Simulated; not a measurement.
An input meant for cis-MoO2(S2COMe)2 (C₄H₆MoO₄S₄) (charge 0, singlet).

```yaml
crystal:
  periodic: [false, false, false]
  atoms:
    - {symbol: Mo, position_ang: [0.364156, -0.206915, 1.402570]}
    - {symbol: O, position_ang: [-0.090934, -0.360576, 2.446908]}
    - {symbol: O, position_ang: [1.333013, 0.092366, 1.621146]}
    - {symbol: S, position_ang: [-1.077165, -0.183838, 0.428553]}
    - {symbol: C, position_ang: [-0.913387, 0.840476, 0.418604]}
    - {symbol: O, position_ang: [-1.707937, 1.545821, 0.128293]}
    - {symbol: C, position_ang: [-1.553598, 2.539252, 0.134739]}
    - {symbol: S, position_ang: [-0.017994, 1.210005, 0.938053]}
    - {symbol: H, position_ang: [-1.877804, 2.852650, -0.145950]}
    - {symbol: H, position_ang: [-1.241963, 2.394410, 0.737979]}
    - {symbol: H, position_ang: [-0.799375, 2.333048, -0.252099]}
    - {symbol: S, position_ang: [0.440936, -1.599881, 0.792734]}
    - {symbol: C, position_ang: [0.798137, -1.322838, -0.192734]}
    - {symbol: O, position_ang: [0.821972, -1.931522, -0.658974]}
    - {symbol: C, position_ang: [1.068397, -2.051541, -1.466373]}
    - {symbol: S, position_ang: [0.901412, -0.401403, -0.471414]}
    - {symbol: H, position_ang: [1.334475, -2.347254, -2.053840]}
    - {symbol: H, position_ang: [0.704925, -1.397238, -2.074187]}
    - {symbol: H, position_ang: [1.641363, -1.420156, -1.465491]}
basis:
  gaussian: {orbitals: def2-mTZVPP}
hamiltonian: {xc: {name: PBE0-DH}}
scf: {omitted_lower_state_checks: [starts]}
```

```sh
$ dft run in.yaml --threads 2 --pin off --events-out ev --progress --plain --max-ram 32768MiB --backend cuda --devices 0, --max-vram 18GiB
```

Shortened log:

```
Functional definition: PBE0-DH
3178 factors; integrals over basis functions are off by at most 5.6e-4 eV
mean field evaluation 1: about -57187.9078 eV, gradient 2.0e2 eV
mean field evaluation 2: about -57187.9388 eV, gradient 2.0e2 eV
mean field evaluation 4: about -57232.2540 eV, gradient 8.9e1 eV
mean field evaluation 8: about -57247.5065 eV, gradient 2.1e0 eV
mean field evaluation 16: about -57247.5308 eV, gradient 1.9e-1 eV
mean field evaluation 32: about -57247.5344 eV, gradient 2.7e-4 eV
mean field -57247.53435524 eV, -2103.8080837827 hartree, gradient 5.4e-6 eV, S^2 0.000000; 0 other end points of the search recorded, 0 dependent functions left out; unrestricted orbitals would lower it
28 core orbitals not correlated: weight in the atoms' cores, before any rotation towards them, 0.999 or more for the frozen orbitals, at most 0.000 for the correlated occupied ones
reference -57247.53438744 eV, -2103.8080849657 hartree; 42, 42 occupied and 273, 273 virtual orbitals, 3178 factors
second order -85.33960362 eV of doubles, -0.00000000 eV of singles
Total energy: -57258.20183789 eV, -2104.2001065392 hartree
Checks for a lower state left out: starts
```

(1) Something in this input is off. What?

Results:

(1) The geometry is squeezed to about two thirds of its size. The run converged. The result belongs to that input, not to the species as meant. The restricted singlet is unstable: a solution with broken spin symmetry lies lower.

The run behind this (19 atoms in its input) took 9.5 s of wall time on one NVIDIA H100 GPU, with 2 threads of AMD EPYC 7R13. The host and GPU were shared with other jobs. The program was a development build.
